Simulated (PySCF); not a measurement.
C6H13PS.
Atom-mapped SMILES: `[CH3:1][C@@H:2]1[CH2:3][CH2:4][CH2:5][CH2:6][P@H:7]1=[S:8]` (hydrogens: H9, H10, H11 on C1; H12 on C2; H13, H14 on C3; H15, H16 on C4; H17, H18 on C5; H19, H20 on C6; H21 on P7)

The closed-shell ground state was solved at several levels (PySCF, density fitting, gas phase, non-relativistic). One conformer (not necessarily the lowest) at the PBE0-D3(BJ)/def2-SVP geometry, without solvent, vibrations or thermal averaging.

```csv
level,basis functions,total energy (Eh),HOMO (eV),LUMO (eV),gap (eV),dipole (D)
PBE0/def2-SVPD,275,-975.1194,-6.38,0.28,6.66,5.24
wB97X-D/pcSseg-1,215,-975.9024,-8.18,2.38,10.56,5.28
```

Task: Estimate the row for PBE0/pcSseg-1, a basis of 215 functions; the other rows only guide the guess.

Result: Total energy -975.4294 Eh, HOMO -6.37 eV, LUMO 0.63 eV, gap 7.00 eV, dipole 5.14 D.

Task: Over all these levels, which gives the widest orbital gap and which the narrowest?

Result: wB97X-D/pcSseg-1 (range-separated hybrid) has the widest, 10.56 eV, and PBE0/def2-SVPD (global hybrid, 25 % exact exchange) the narrowest, 6.66 eV. Functional and basis both differ between the two, so the spread mixes both effects.

Task: How far do the dipole and the HOMO energy spread over the levels?

Result: The dipole runs from 5.14 to 5.28 D (mean 5.22 D) and the HOMO from -8.18 to -6.37 eV.

wB97X-D is run here without its empirical dispersion term; that term would change no orbital, density or response property at a fixed geometry.

Wall time of the runs with 21 atoms in the input: wB97X-D/pcSseg-1 NMR shielding, 40 s; PBE0/pcSseg-1 NMR shielding, 40 s; TDDFT PBE0/def2-SVPD, 3.6 min. They ran on one thread of Arm Neoverse V2. The times give a sense of scale, and aren't a controlled comparison. The hosts were shared with other jobs, which can slow a run.
